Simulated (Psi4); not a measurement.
Here is a job for Psi4.
```
memory 2 GB

molecule mol {
0 2
  C    -2.059645   -0.446113    0.147562
  C    -0.651651   -1.001283    0.219388
  Se    0.718859    0.376853   -0.095906
  H    -2.255574   -0.018596   -0.833518
  H    -2.778315   -1.243733    0.327945
  H    -2.206854    0.328836    0.896869
  H    -0.490808   -1.772078   -0.535251
  H    -0.441865   -1.423059    1.203040
}

set basis 6-31g*
set reference uks

energy('pbe0')
print_variables()
```

Task: What does this run give for the number of basis functions, dipole moment, total energy?

Result: 
```
Property                          Result
-------------------------  -------------
number of basis functions             75
dipole moment                     1.80 D
total energy               -2479.9111 Eh
```

These values belong to the state on which the SCF converged, which isn't shown to be the lowest.
